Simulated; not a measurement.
Trend from Tl4+ to U4+: ionisation energy by Delta-SCF between NIST ground configurations, and size. Calculated with a radial shooting solver on a logarithmic mesh with Libxc functionals: non-relativistic Kohn-Sham, r2SCAN, spin-polarised, spherical densities, point nucleus; open shells are filled with parallel spins first (spin-orbit coupling, left out, can overturn this in heavy ions); meta-GGA in the generalised Kohn-Sham scheme.

[
 {"species": "Tl4+", "configuration": "[Xe] 4f14 5d9", "configuration of the ion": "[Xe] 4f14 5d8", "IE (eV)": "68.409", "NIST (eV)": "62.6", "kind": "exp.", "-e(HOMO) (eV)": "60.676 (5d)", "outermost": "5d", "<r> outermost (bohr)": "1.28", "r at 0.001 e/bohr^3 (bohr)": "2.99"},
 {"species": "Pb4+", "configuration": "[Xe] 4f14 5d10", "configuration of the ion": "[Xe] 4f14 5d9", "IE (eV)": "71.494", "NIST (eV)": "68.8", "kind": "semi-emp.", "-e(HOMO) (eV)": "63.534 (5d)", "outermost": "5d", "<r> outermost (bohr)": "1.24", "r at 0.001 e/bohr^3 (bohr)": "2.95"},
 {"species": "Bi4+", "configuration": "[Xe] 4f14 5d10 6s1", "configuration of the ion": "[Xe] 4f14 5d10", "IE (eV)": "50.139", "NIST (eV)": "54.86", "kind": "exp.", "-e(HOMO) (eV)": "45.892 (6s)", "outermost": "6s", "<r> outermost (bohr)": "2.15", "r at 0.001 e/bohr^3 (bohr)": "3.33"},
 {"species": "Po4+", "configuration": "[Hg]", "configuration of the ion": "[Xe] 4f14 5d10 6s1", "IE (eV)": "52.512", "NIST (eV)": "57", "kind": "theory", "-e(HOMO) (eV)": "48.130 (6s)", "outermost": "6s", "<r> outermost (bohr)": "2.08", "r at 0.001 e/bohr^3 (bohr)": "3.47"},
 {"species": "At4+", "configuration": "[Hg] 6p1", "configuration of the ion": "[Hg]", "IE (eV)": "46.255", "NIST (eV)": "50.390", "kind": "semi-emp.", "-e(HOMO) (eV)": "41.826 (6p)", "outermost": "6p", "<r> outermost (bohr)": "2.23", "r at 0.001 e/bohr^3 (bohr)": "3.61"},
 {"species": "Rn4+", "configuration": "[Hg] 6p2", "configuration of the ion": "[Hg] 6p1", "IE (eV)": "49.884", "NIST (eV)": "53", "kind": "theory", "-e(HOMO) (eV)": "45.064 (6p)", "outermost": "6p", "<r> outermost (bohr)": "2.14", "r at 0.001 e/bohr^3 (bohr)": "3.65"},
 {"species": "Fr4+", "configuration": "[Hg] 6p3", "configuration of the ion": "[Hg] 6p2", "IE (eV)": "53.193", "NIST (eV)": "50", "kind": "theory", "-e(HOMO) (eV)": "48.082 (6p)", "outermost": "6p", "<r> outermost (bohr)": "2.06", "r at 0.001 e/bohr^3 (bohr)": "3.65"},
 {"species": "Ra4+", "configuration": "[Hg] 6p4", "configuration of the ion": "[Hg] 6p3", "IE (eV)": "52.758", "NIST (eV)": "53", "kind": "theory", "-e(HOMO) (eV)": "47.937 (6p)", "outermost": "6p", "<r> outermost (bohr)": "2.00", "r at 0.001 e/bohr^3 (bohr)": "3.64"},
 {"species": "Ac4+", "configuration": "[Hg] 6p5", "configuration of the ion": "[Hg] 6p4", "IE (eV)": "56.488", "NIST (eV)": "55", "kind": "theory", "-e(HOMO) (eV)": "51.278 (6p)", "outermost": "6p", "<r> outermost (bohr)": "1.93", "r at 0.001 e/bohr^3 (bohr)": "3.61"},
 {"species": "Th4+", "configuration": "[Rn]", "configuration of the ion": "[Hg] 6p5", "IE (eV)": "59.896", "NIST (eV)": "58", "kind": "theory", "-e(HOMO) (eV)": "54.393 (6p)", "outermost": "6p", "<r> outermost (bohr)": "1.86", "r at 0.001 e/bohr^3 (bohr)": "3.57"},
 {"species": "Pa4+", "configuration": "[Rn] 5f1", "configuration of the ion": "[Rn]", "IE (eV)": "52.310", "NIST (eV)": "44.3", "kind": "theory", "-e(HOMO) (eV)": "44.679 (5f)", "outermost": "6p", "<r> outermost (bohr)": "1.83", "r at 0.001 e/bohr^3 (bohr)": "3.53"},
 {"species": "U4+", "configuration": "[Rn] 5f2", "configuration of the ion": "[Rn] 5f1", "IE (eV)": "55.056", "NIST (eV)": "46", "kind": "theory", "-e(HOMO) (eV)": "47.217 (5f)", "outermost": "6p", "<r> outermost (bohr)": "1.80", "r at 0.001 e/bohr^3 (bohr)": "3.49"}
]

Reference values: NIST Atomic Spectra Database (exp. = measured, semi-emp. = semi-empirical, theory = theoretical value adopted there). Relativity is left out here, which matters for elements this heavy. Open shells are spherical and high-spin; term and fine-structure splittings are not resolved.

Cost: 24 timed runs behind this took 0.17 to 0.21 s of wall time each (median 0.19 s), on one thread (processor not recorded).
